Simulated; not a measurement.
A nudged elastic band was laid between two geometries of CH$_{7}$NSn (10 atoms, charge 0, multiplicity 1).

These are results of an electronic-structure code, RKS B3LYP-D4/def2-SVP, not measurements.

- movable images: 5
- climbing image: yes
- spring: 5.0 eV/Å²
- optimiser: quadratic models (default)
- start path: IDPP
- force threshold: 0.05 eV/Å
- iteration limit: 60
- end points: relaxed

Initial state:

```xyz
10
Properties=species:S:1:pos:R:3
C -1.326 0.724 -0.602
Sn 0.161 -0.772 -0.125
N 1.450 0.130 1.214
H -2.081 0.308 -1.285
H -0.849 1.590 -1.083
H -1.816 1.052 0.326
H 0.938 -1.343 -1.568
H -0.514 -2.105 0.731
H 1.988 0.888 0.790
H 2.131 -0.524 1.604
```

Final state:

```xyz
10
Properties=species:S:1:pos:R:3
C -1.449 0.628 -0.382
Sn 0.250 -0.705 -0.283
N 1.709 0.328 0.752
H -2.272 0.162 -0.943
H -1.148 1.558 -0.885
H -1.799 0.867 0.633
H 0.931 -1.007 -1.835
H -0.199 -2.209 0.457
H 2.605 -0.161 0.761
H 1.457 0.489 1.729
```

Q: What changes between the two ends?

A: No bond is made or broken. The dihedral H7–Sn2–N3–H10 goes from -66 to -174°. The two ends are copies of one structure, up to a mirror image or an exchange of like atoms.

Q: Give the energies along the band, and the barrier.

A: The forces met the threshold. The highest image is number 3 of 0 to 6, 2.1 kJ/mol above the ends, which have the same energy within 2 meV. A vibrational analysis at the climbing image gives one clearly imaginary mode, 154i cm⁻¹: a first-order saddle point.

```csv
image,path coordinate (Å),energy (kJ/mol),dihedral H7–Sn2–N3–H10 (°)
0,0.00,0.0,-66
1,0.38,0.5,-83
2,0.75,1.5,-102
3,1.13,2.1,-120
4,1.50,1.5,-139
5,1.88,0.5,-157
6,2.26,0.0,-174
```

Q: What is the geometry of the highest image?

A: 
```xyz
10
Properties=species:S:1:pos:R:3
C -1.465 0.655 -0.460
Sn 0.218 -0.678 -0.210
N 1.607 0.287 0.981
H -2.239 0.185 -1.084
H -1.128 1.586 -0.939
H -1.890 0.896 0.526
H 0.947 -1.035 -1.736
H -0.269 -2.139 0.574
H 2.502 0.415 0.508
H 1.800 -0.223 1.843
```

Q: What are the harmonic wavenumbers there?

A: 154i, 75, 152, 334, 507, 507, 518, 609, 617, 696, 774, 784, 861, 1214, 1433, 1436, 1543, 1860, 1871, 3044, 3151, 3153, 3505, 3596 cm⁻¹.

Time of the run: 100 s on 1 thread of Arm Neoverse V2, on a shared host, peak memory 0.27 GiB.
